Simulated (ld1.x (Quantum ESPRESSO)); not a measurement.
## Ac: PAW pseudisation with PBE, fully relativistic reference atom.

```
Element                 : Ac (Z = 89)
Generator               : ld1.x (Quantum ESPRESSO) 7.5
Type                    : PAW
Functional              : PBE
Relativity              : fully relativistic
Frozen core             : [Xe] 4f14 5d10
Valence charge          : 11
Reference configuration : 5f0 6s2 6p6 6d1 7s0 7p0 (charge +2)
Partial waves           : 6s (bound): rcut 2.00, rcutus 2.50 bohr; 7s (bound, empty): rcut 2.00, rcutus 2.50 bohr; 6p (bound): rcut 3.40, rcutus 3.85 bohr; 7p (bound, empty): rcut 3.40, rcutus 3.85 bohr; 6d (bound): rcut 3.80, rcutus 4.55 bohr; 6d channel at 0.05 Ry: rcut 3.80, rcutus 4.55 bohr; 5f (bound, empty): rcut 1.40, rcutus 1.85 bohr; 5f channel at 3.2 Ry: rcut 1.40, rcutus 1.85 bohr
Local potential         : all-electron potential smoothed inside 3.10 bohr (lloc = -2)
Core correction         : Bessel-smoothed model core, default radius (core density twice the valence density)
Augmentation charge     : PSQ, inside the norm-conserving radii
```

Open shells are filled in proportion to 2j + 1 (rel_dist='average').

Poles of the logarithmic derivatives, all-electron (AE) and pseudo (PS). s: poles at -0.8, 1.7 (AE) and -0.8, 1.7 (PS) Ry. p1/2: poles at -0.3, 2.3 (AE) and -0.3, 2.6 (PS) Ry. p3/2: poles at -2.2, -0.0, 2.7 (AE) and -2.2, -0.0, 2.8 (PS) Ry. d3/2: poles at -0.9, 0.9, 3.9 (AE) and -0.9, 0.8, 3.0 (PS) Ry. d5/2: poles at -0.9, 1.0, 4.0 (AE) and -0.9, 0.8, 3.0 (PS) Ry. f5/2: poles at -0.9, 0.5, 2.7 (AE) and -0.9, 0.5, 2.7 (PS) Ry. f7/2: poles at -0.8, 0.5, 2.8 (AE) and -0.8, 0.6, 2.8 (PS) Ry. Test radius 4.98 bohr.

- Configuration tests: test run stopped at test 1 of 7 (negative rho)
- Density cutoff estimated by the generator: 308 Ry

The ghost test of this file was not conclusive.

Time and hardware: the calculation behind this needed 3.1 s of wall time on one thread (processor not recorded).
